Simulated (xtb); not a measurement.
C$_{3}$H$_{11}$AlO, charge +1, doublet, from a rough starting geometry (GFN-xTB shapes and energies of metal compounds can be far from the true ones) (a state made from the parent by changing its charge; the spin is typed, not shown lowest); GFN2-xTB in xtb 6.7.1.

xtb was given this input:
```
$ xtb mol.xyz --gfn 2 --chrg 1 --uhf 1 --opt vtight --json

# file mol.xyz
16

Al     0.15100567    -0.17025469    -0.12442569
C      1.12144778     1.39591425    -0.93730346
H      1.79456194     0.99087200    -1.68339043
H      1.75431004     1.98807107    -0.27546297
H      0.49247876     2.14901519    -1.44035058
C      1.10150334    -1.14253476     1.35600986
H      1.38772237    -0.41110952     2.15377896
H      2.01777862    -1.61226713     0.99027525
H      0.48657344    -1.91783049     1.75700358
C     -1.28672207    -1.04668570    -1.11817404
H     -1.94835673    -0.38365852    -1.74518457
H     -2.00776249    -1.63632146    -0.51238493
H     -0.89732713    -1.77417220    -1.85462417
O     -1.13764810     0.98900144     0.99687471
H     -2.08829967     1.00159188     0.92401844
H     -0.79077091     1.70191634     1.53253494
```

Output, abridged:

```
   ID    Z sym.   atoms
    1   13 Al     1
    2    6 C      2, 6, 10
    3    1 H      3-5, 7-9, 11-13, 15, 16
    4    8 O      14

           -------------------------------------------------
          |                Calculation Setup                |
           -------------------------------------------------

           -------------------------------------------------
          |                 G F N 2 - x T B                 |
           -------------------------------------------------

          ...................................................
          :                      SETUP                      :
          :.................................................:
          :  # basis functions                  37          :
          :  # atomic orbitals                  36          :
          :  # shells                           22          :
          :  # electrons                        31          :
          :  max. iterations                   250          :
          :  Hamiltonian                  GFN2-xTB          :
          :  restarted?                      false          :
          :  GBSA solvation                  false          :
          :  PC potential                    false          :
          :  electronic temp.          300.0000000     K    :
          :  accuracy                    1.0000000          :
          :  -> integral cutoff          0.2500000E+02      :
          :  -> integral neglect         0.1000000E-07      :
          :  -> SCF convergence          0.1000000E-05 Eh   :
          :  -> wf. convergence          0.1000000E-03 e    :
          :  Broyden damping             0.4000000          :
          :  net charge                          1          :
          :  unpaired electrons                  1          :
          ...................................................

 iter      E             dE          RMSdq      gap      omega  full diag
   1    -16.8439238 -0.168439E+02  0.653E+00    6.06       0.0  T
   2    -16.8048146  0.391092E-01  0.565E+00    5.36       1.0  T
   3    -16.8160938 -0.112791E-01  0.454E+00    5.46       1.0  T
   4    -16.8710922 -0.549985E-01  0.272E+00    6.13       1.0  T
   5    -16.8331252  0.379670E-01  0.209E+00    5.98       1.0  T
   6    -16.8617514 -0.286261E-01  0.140E+00    6.25       1.0  T
   7    -16.8723774 -0.106260E-01  0.146E+00    6.26       1.0  T
   8    -16.8708826  0.149487E-02  0.150E+00    6.26       1.0  T
   9    -16.8668470  0.403551E-02  0.154E+00    6.28       1.0  T
  10    -16.8669082 -0.611863E-04  0.159E+00    6.21       1.0  T
  11    -16.8950083 -0.281001E-01  0.488E-01    6.30       1.0  T
  12    -16.8931351  0.187326E-02  0.645E-01    6.31       1.0  T
  13    -16.8853816  0.775350E-02  0.998E-01    6.30       1.0  T
  14    -16.8897792 -0.439762E-02  0.819E-01    6.32       1.0  T
  15    -16.8979539 -0.817476E-02  0.114E-01    6.33       1.0  T
  16    -16.8980569 -0.102982E-03  0.682E-02    6.33       1.0  T
  17    -16.8980885 -0.315422E-04  0.448E-02    6.33       1.0  T
  18    -16.8981136 -0.251488E-04  0.454E-03    6.33       5.5  T
  19    -16.8981136  0.494289E-07  0.502E-03    6.33       5.0  T
  20    -16.8981137 -0.185123E-06  0.320E-03    6.33       7.8  T
  21    -16.8981139 -0.128411E-06  0.655E-05    6.33     381.9  T
  22    -16.8981139  0.485830E-09  0.205E-04    6.33     121.8  T

   *** convergence criteria satisfied after 22 iterations ***

         :::::::::::::::::::::::::::::::::::::::::::::::::::::
         ::                     SUMMARY                     ::
         :::::::::::::::::::::::::::::::::::::::::::::::::::::
         :: total energy             -16.690222319334 Eh    ::
         :: gradient norm              0.073321130443 Eh/a0 ::
         :: HOMO-LUMO gap              6.334340275549 eV    ::
         ::.................................................::
         :: SCC energy               -16.898060090947 Eh    ::
         :: -> isotropic ES            0.114840475198 Eh    ::
         :: -> anisotropic ES         -0.008550111095 Eh    ::
         :: -> anisotropic XC          0.004433327259 Eh    ::
         :: -> dispersion             -0.006392787303 Eh    ::
         :: repulsion energy           0.207837771613 Eh    ::
         :: add. restraining           0.000000000000 Eh    ::
         :: total charge               1.000000000000 e     ::
         :::::::::::::::::::::::::::::::::::::::::::::::::::::

      -----------------------------------------------------------
     |                   =====================                   |
     |                        A N C O P T                        |
     |                   =====================                   |
     |               Approximate Normal Coordinate               |
     |                Rational Function Optimizer                |
      -----------------------------------------------------------
      -----------------------------------------------------------
     |                   =====================                   |
     |                        A N C O P T                        |
     |                   =====================                   |
     |               Approximate Normal Coordinate               |
     |                Rational Function Optimizer                |
      -----------------------------------------------------------

          ...................................................
          :                      SETUP                      :
          :.................................................:
          :   optimization level         verytight          :
          :   max. optcycles                   320          :
          :   ANC micro-cycles                  20          :
          :   degrees of freedom                42          :
          :.................................................:
          :   RF solver                   davidson          :
[...]
 * total energy  :   -16.7004563 Eh     change       -0.1056274E-05 Eh
 * total energy  :   -16.7004574 Eh     change       -0.1067136E-05 Eh
 * total energy  :   -16.7004583 Eh     change       -0.9027827E-06 Eh
 * total energy  :   -16.7004599 Eh     change       -0.1636144E-05 Eh
 * total energy  :   -16.7004602 Eh     change       -0.2770607E-06 Eh
 * total energy  :   -16.7004604 Eh     change       -0.2135859E-06 Eh
 * total energy  :   -16.7004605 Eh     change       -0.1294205E-06 Eh
 * total energy  :   -16.7004607 Eh     change       -0.1856618E-06 Eh
 * total energy  :   -16.7004610 Eh     change       -0.2940872E-06 Eh
 * total energy  :   -16.7004613 Eh     change       -0.2622504E-06 Eh
 * total energy  :   -16.7004614 Eh     change       -0.1197410E-06 Eh
 * total energy  :   -16.7004615 Eh     change       -0.7686240E-07 Eh
   *** GEOMETRY OPTIMIZATION CONVERGED AFTER 49 ITERATIONS ***
         :: total energy             -16.700461474948 Eh    ::
[...]

           -------------------------------------------------
          |                Property Printout                |
           -------------------------------------------------

    * Orbital Energies and Occupations

         #    Occupation            Energy/Eh            Energy/eV
      -------------------------------------------------------------
         1        2.0000           -0.9183565             -24.9898
       ...           ...                  ...                  ...
         4        2.0000           -0.7310225             -19.8921
         5        2.0000           -0.7246946             -19.7199
         6        2.0000           -0.7195553             -19.5801
         7        2.0000           -0.7133893             -19.4123
         8        2.0000           -0.6240683             -16.9818
         9        2.0000           -0.6190851             -16.8462
        10        2.0000           -0.6158338             -16.7577
        11        2.0000           -0.6126855             -16.6720
        12        2.0000           -0.6105436             -16.6137
        13        2.0000           -0.6092864             -16.5795
        14        2.0000           -0.6077780             -16.5385
        15        1.6468           -0.5341507             -14.5350
        16        1.3532           -0.5330008             -14.5037 (HOMO)
        17                         -0.2778277              -7.5601 (LUMO)
        18                         -0.2527337              -6.8772
        19                         -0.2378262              -6.4716
        20                         -0.2153966              -5.8612
        21                         -0.1450449              -3.9469
        22                         -0.1115968              -3.0367
        23                         -0.0596408              -1.6229
        24                          0.0245551               0.6682
        25                          0.0385367               1.0486
        26                          0.0421694               1.1475
        27                          0.0472840               1.2867
       ...                                ...                  ...
        36                          0.6444749              17.5371
      -------------------------------------------------------------
                  HL-Gap            0.2551731 Eh            6.9436 eV
             Fermi-level           -0.4694950 Eh          -12.7756 eV

     #   Z          covCN         q      C6AA      α(0)
     1  13 Al       3.215     0.314    94.579    19.817
     2   6 C        3.606    -0.198    25.050     7.233
     3   1 H        0.925     0.096     1.823     2.111
     4   1 H        0.924     0.103     1.755     2.072
     5   1 H        0.924     0.101     1.780     2.087
     6   6 C        3.602    -0.179    24.665     7.181
     7   1 H        0.925     0.104     1.749     2.068
     8   1 H        0.925     0.097     1.810     2.104
     9   1 H        0.925     0.104     1.751     2.069
    10   6 C        3.606    -0.200    25.085     7.238
    11   1 H        0.924     0.100     1.782     2.088
    12   1 H        0.924     0.103     1.760     2.075
    13   1 H        0.925     0.095     1.827     2.114
    14   8 O        2.329    -0.376    20.339     6.091
    15   1 H        0.805     0.368     0.547     1.162
    16   1 H        0.805     0.368     0.548     1.163

 Mol. C6AA /au·bohr⁶  :       1779.931539
 Mol. C8AA /au·bohr⁸  :      57138.942074
 Mol. α(0) /au        :         68.671236

Wiberg/Mayer (AO) data.
largest (>0.10) Wiberg bond orders for each atom

 ---------------------------------------------------------------------------
     #   Z sym  total        # sym  WBO       # sym  WBO       # sym  WBO
 ---------------------------------------------------------------------------
     1  13 Al   3.650 --    10 C    0.857     2 C    0.850     6 C    0.764
                            14 O    0.613
     2   6 C    3.694 --     3 H    0.922     5 H    0.916     4 H    0.910
                             1 Al   0.850
     3   1 H    0.986 --     2 C    0.922
     4   1 H    0.983 --     2 C    0.910
     5   1 H    0.983 --     2 C    0.916
     6   6 C    3.647 --     8 H    0.932     9 H    0.924     7 H    0.923
                             1 Al   0.764
     7   1 H    0.984 --     6 C    0.923
     8   1 H    0.986 --     6 C    0.932
     9   1 H    0.984 --     6 C    0.924
    10   6 C    3.697 --    13 H    0.922    11 H    0.915    12 H    0.910
                             1 Al   0.857
    11   1 H    0.983 --    10 C    0.915
    12   1 H    0.983 --    10 C    0.910
    13   1 H    0.986 --    10 C    0.922
    14   8 O    2.330 --    16 H    0.839    15 H    0.838     1 Al   0.613
    15   1 H    0.864 --    14 O    0.838
    16   1 H    0.864 --    14 O    0.839
 ---------------------------------------------------------------------------

Topologies differ in total number of bonds
Writing topology from bond orders to xtbtopo.mol

molecular dipole:
                 x           y           z       tot (Debye)
 q only:       -0.920       0.866       0.902
   full:       -1.029       0.964       1.001       4.394
molecular quadrupole (traceless):
                xx          xy          yy          xz          yz          zz
 q only:        1.429      -2.327       0.640      -3.167       3.290      -2.069
  q+dip:        1.792      -1.666       0.938      -3.195       3.519      -2.730
   full:        1.624      -3.616       0.556      -4.636       4.654      -2.180

optimized geometry written to: xtbopt.xyz

           -------------------------------------------------
          | TOTAL ENERGY              -16.700461474948 Eh   |
          | GRADIENT NORM               0.000067657490 Eh/α |
          | HOMO-LUMO GAP               6.943612145884 eV   |
           -------------------------------------------------

normal termination of xtb
```
